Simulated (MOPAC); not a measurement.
A run for MOPAC: PM3 on BH6N (SMILES B.N), a point of a bond scan (R = 1.219 Å).

```
PM3 1SCF PRECISE CHARGE=0 THREADS=1
BH6N

B      0.24110658 1     0.71646625 1     0.54143343 1
H      1.06053104 1     0.26654095 1     1.30683230 1
H      0.69017431 1     1.54276761 1    -0.21704457 1
H     -0.78508878 1     1.06009332 1     1.07861883 1
N     -0.18885986 1    -0.56121119 1    -0.42410721 1
H     -0.66109104 1    -1.46888754 1     0.23873938 1
H      0.61665346 1    -0.92530833 1    -0.92480236 1
H     -0.88339810 1    -0.28033829 1    -1.11028583 1
```

Output:

```
*******************************************************************************
 **                                                                           **
 **                              MOPAC v23.2.5                                **
 **                                                                           **
 *******************************************************************************
 ** MOPAC's Digital Object Identifier: https://doi.org/10.5281/zenodo.6511958 **
 **                                                                           **
 ** Please cite the open-source release paper for use of this MOPAC version:  **
 ** J. E. Moussa and J. J. P. Stewart (2026)                                  **
 ** MOPAC: An open-source semiempirical molecular orbital program             **
 ** J. Open Source Softw., 11(119), 8025, https://doi.org/10.21105/joss.08025 **
 *******************************************************************************

                              PM3 CALCULATION RESULTS

 *******************************************************************************
 *  PM3        - The PM3 Hamiltonian to be used
 *
 *
 *
 *                 CHARGE ON SYSTEM = 0
 *
 *
 *
 *  PRECISE    - TIGHTER CRITERIA TO BE USED
 *  1SCF       - DO 1 SCF AND THEN STOP
 *  THREADS=1  - MULTI-THREADING NOT USED
 *  T=         - A TIME OF 172800.0 SECONDS REQUESTED
 *  DUMP=N     - RESTART FILE WRITTEN EVERY 7200.0 SECONDS REQUESTED
 *******************************************************************************
PM3 1SCF PRECISE CHARGE=0 THREADS=1
 BH6N

   ATOM   CHEMICAL          X               Y               Z
  NUMBER   SYMBOL      (ANGSTROMS)     (ANGSTROMS)     (ANGSTROMS)

     1       B          0.24110658  *   0.71646625  *   0.54143343  *
     2       H          1.06053104  *   0.26654095  *   1.30683230  *
     3       H          0.69017431  *   1.54276761  *  -0.21704457  *
     4       H         -0.78508878  *   1.06009332  *   1.07861883  *
     5       N         -0.18885986  *  -0.56121119  *  -0.42410721  *
     6       H         -0.66109104  *  -1.46888754  *   0.23873938  *
     7       H          0.61665346  *  -0.92530833  *  -0.92480236  *
     8       H         -0.88339810  *  -0.28033829  *  -1.11028583  *



          CARTESIAN COORDINATES

    NO.       ATOM           X           Y           Z

     1         B          0.2411      0.7165      0.5414
     2         H          1.0605      0.2665      1.3068
     3         H          0.6902      1.5428     -0.2170
     4         H         -0.7851      1.0601      1.0786
     5         N         -0.1889     -0.5612     -0.4241
     6         H         -0.6611     -1.4689      0.2387
     7         H          0.6167     -0.9253     -0.9248
     8         H         -0.8834     -0.2803     -1.1103

  H: (PM3): J. J. P. STEWART, J. COMP. CHEM. 10, 209 (1989).
  B: (PM3): J. J. P. STEWART, J. MOL. MOD., 10, 155-164 (2004)
  N: (PM3): J. J. P. STEWART, J. COMP. CHEM. 10, 209 (1989).

           Empirical Formula: H6 N B  =     8 atoms



      MOLECULAR POINT GROUP   :   Cs


      RHF CALCULATION, NO. OF DOUBLY OCCUPIED LEVELS = 7


 -------------------------------------------------------------------------------
 PM3 1SCF PRECISE CHARGE=0 THREADS=1
 BH6N



     1SCF WAS SPECIFIED, SO BFGS WAS NOT USED
     SCF FIELD WAS ACHIEVED


                              PM3 CALCULATION
                                                       MOPAC v23.2.5 Linux




          FINAL HEAT OF FORMATION =         -8.86576 KCAL/MOL =     -37.09432 KJ/MOL


          COSMO AREA              =         79.33 SQUARE ANGSTROMS
          COSMO VOLUME            =         59.98 CUBIC ANGSTROMS

          IONIZATION POTENTIAL    =         11.060389 EV
          HOMO LUMO ENERGIES (EV) =        -11.060  0.834
          NO. OF FILLED LEVELS    =          7
          MOLECULAR WEIGHT        =         30.8641         POINT GROUP:  Cs

          MOLECULAR DIMENSIONS (Angstroms)

            Atom       Atom       Distance
            H     6    H     3     3.33223
            H     7    H     4     3.00237
            H     8    H     2     2.90324


          SCF CALCULATIONS        =          1





   ATOM   CHEMICAL          X               Y               Z
  NUMBER   SYMBOL      (ANGSTROMS)     (ANGSTROMS)     (ANGSTROMS)

     1       B          0.24110658  *   0.71646625  *   0.54143343  *
     2       H          1.06053104  *   0.26654095  *   1.30683230  *
     3       H          0.69017431  *   1.54276761  *  -0.21704457  *
     4       H         -0.78508878  *   1.06009332  *   1.07861883  *
     5       N         -0.18885986  *  -0.56121119  *  -0.42410721  *
     6       H         -0.66109104  *  -1.46888754  *   0.23873938  *
     7       H          0.61665346  *  -0.92530833  *  -0.92480236  *
     8       H         -0.88339810  *  -0.28033829  *  -1.11028583  *

                             CARTESIAN COORDINATES

   1    B        0.241106580     0.716466250     0.541433430
   2    H        1.060531040     0.266540950     1.306832300
   3    H        0.690174310     1.542767610    -0.217044570
   4    H       -0.785088780     1.060093320     1.078618830
   5    N       -0.188859860    -0.561211190    -0.424107210
   6    H       -0.661091040    -1.468887540     0.238739380
   7    H        0.616653460    -0.925308330    -0.924802360
   8    H       -0.883398100    -0.280338290    -1.110285830


           Empirical Formula: H6 N B  =     8 atoms



      MOLECULAR POINT GROUP   :   Cs


                  EIGENVALUES
 -31.28251 -19.80197 -17.62395 -16.73529 -13.55866 -11.13400 -11.06039   0.83357
   2.51248   3.09752   4.00986   5.78969   5.80810   7.44875


              NET ATOMIC CHARGES AND DIPOLE CONTRIBUTIONS

  ATOM NO.   TYPE          CHARGE      No. of ELECS.   s-Pop       p-Pop
    1          B          -0.600965        3.6010     0.90611     2.69485
    2          H          -0.011759        1.0118     1.01176
    3          H          -0.012245        1.0122     1.01224
    4          H          -0.011759        1.0118     1.01176
    5          N           0.687991        4.3120     1.18074     3.13127
    6          H          -0.002149        1.0021     1.00215
    7          H          -0.024557        1.0246     1.02456
    8          H          -0.024557        1.0246     1.02456
 DIPOLE           X         Y         Z       TOTAL
 POINT-CHG.    -1.338    -3.931    -2.849     5.036
 HYBRID        -0.195    -0.615    -0.565     0.858
 SUM           -1.533    -4.546    -3.414     5.888


          ATOMIC ORBITAL ELECTRON POPULATIONS

     Atom    s        px        py        pz
    1  B   0.90611   0.98798   0.80811   0.89876
    2  H   1.01176
    3  H   1.01224
    4  H   1.01176
    5  N   1.18074   0.96929   1.11196   1.05002
    6  H   1.00215
    7  H   1.02456
    8  H   1.02456

 **********************
 *                    *
 * JOB ENDED NORMALLY *
 *                    *
 **********************




 == MOPAC DONE ==
```

The run finished.

Cost: roughly 0.27 core-seconds.
